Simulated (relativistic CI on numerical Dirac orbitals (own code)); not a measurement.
Radial Dirac CI calculation of Ac²⁺.

Command:

```sh
python run_levels.py task.json out
```

Input:

```
atom Ac  Z=89  charge=2  electrons=87
nucleus A=227  rms_radius_fm=5.6697
hamiltonian dirac-coulomb  breit=off  qed=on  c_scale=1
orbitals kli  potential=per-configuration
slater_scale 1
correlation none
mixing on
grid step=0.0125 r_max=75.53
scf mixing=0.05 start=green max_iterations=150 tolerance=2e-08 node_fill=0.05
configurations
  [Rn] 7s
  [Rn] 6d
  [Rn] 7p
  [Rn] 5f
  [Rn] 7d
end
```

Output:

```
SCF 1: [Rn] 7s
 iter      energy (Ha)   residual   last orbital (Ha)
    1    -25723.206511   2.81e+00     -0.81815
    2    -25729.377386   2.57e+00     -0.79342
    3    -25760.766393   4.66e-01     -0.60148
    4    -25760.248110   6.33e-01     -0.59007
    5    -25761.651737   9.60e-02     -0.62438
    6    -25761.653290   8.94e-02     -0.62356
    7    -25761.659485   5.26e-03     -0.61278
    8    -25761.659530   5.21e-03     -0.61272
    9    -25761.660943   1.13e-03     -0.61302
   10    -25761.660931   1.02e-03     -0.61300
   11    -25761.660813   1.95e-05     -0.61282
   12    -25761.660811   9.36e-06     -0.61281
   13    -25761.660811   1.00e-06     -0.61281
   14    -25761.660811   9.50e-07     -0.61281
   15    -25761.660811   2.73e-08     -0.61281
   16    -25761.660811   2.46e-08     -0.61281
   17    -25761.660811   9.75e-09     -0.61281
SCF 2: [Rn] 6d
 iter      energy (Ha)   residual   last orbital (Ha)
    1    -25722.747602   2.82e+00     -0.95718
    2    -25729.016201   2.58e+00     -0.90447
    3    -25760.731779   4.69e-01     -0.55807
    4    -25760.286836   6.08e-01     -0.54315
    5    -25761.632619   9.47e-02     -0.60986
    6    -25761.634758   8.65e-02     -0.60862
    7    -25761.641871   7.82e-03     -0.59174
    8    -25761.641806   8.07e-03     -0.59171
    9    -25761.643638   5.19e-04     -0.59344
   10    -25761.643629   4.34e-04     -0.59342
   11    -25761.643585   2.40e-05     -0.59332
      ... 40 steps not shown
SCF 5: [Rn] 7d
 iter      energy (Ha)   residual   last orbital (Ha)
    1    -25723.106256   2.80e+00     -0.36370
    2    -25729.232675   2.56e+00     -0.35632
    3    -25760.467434   4.64e-01     -0.28765
    4    -25760.445196   4.60e-01     -0.28727
    5    -25761.289698   9.47e-02     -0.29380
    6    -25761.344852   4.62e-02     -0.29609
    7    -25761.346126   2.08e-02     -0.29535
    8    -25761.346556   4.66e-03     -0.29469
    9    -25761.346699   3.51e-04     -0.29469
   10    -25761.346727   4.47e-04     -0.29471
   11    -25761.346682   2.12e-05     -0.29470
   12    -25761.346679   1.82e-05     -0.29470
   13    -25761.346679   8.67e-07     -0.29470
   14    -25761.346679   6.48e-07     -0.29470
   15    -25761.346679   3.87e-08     -0.29470
   16    -25761.346679   2.13e-08     -0.29470
   17    -25761.346679   1.52e-08     -0.29470
orbital energies (Ha): 5p1/2 -8.0870  5p3/2 -6.5387  5d3/2 -3.5937  5d5/2 -3.3709  6s -2.0286  6p1/2 -1.4683  6p3/2 -1.2206  7s -0.6128
configuration averages (Ha): Dirac-Coulomb, Breit, QED
  7s                          -25761.660811    0.000000   23.261675
  6d                          -25761.643589    0.000000   23.260900
  7p                          -25761.511290    0.000000   23.261133
  5f                          -25761.506315    0.000000   23.260478
  7d                          -25761.346679    0.000000   23.261077
levels: no., configuration, term, J, E (cm-1), weight
   1 7s                     2S   1/2              0.0  1.00
   2 6d                     2D   3/2           2140.8  1.00
   3 6d                     2D   5/2           4587.2  1.00
   4 7p                     2P*  1/2          27707.7  1.00
   5 5f                     2F*  5/2          32416.3  1.00
   6 5f                     2F*  7/2          34566.7  1.00
   7 7p                     2P*  3/2          35191.7  1.00
   8 7d                     2D   3/2          68226.7  1.00
   9 7d                     2D   5/2          69204.9  1.00
lowest total energy -25738.399136 Ha
end: converged
```

Against the reference input this run has: Breit term off, end of the grid at 75.53 bohr, SCF mixing 0.05. The reference run ends at -25705.121530 Ha with Breit and QED terms.

With so few configurations and no correlation, terms lie too far apart (by 10 to 50 % or more near neutrality), their order can be wrong, and levels of other configurations are missing. Levels that differ in their count of f electrons can be misplaced by tens of thousands of cm⁻¹.
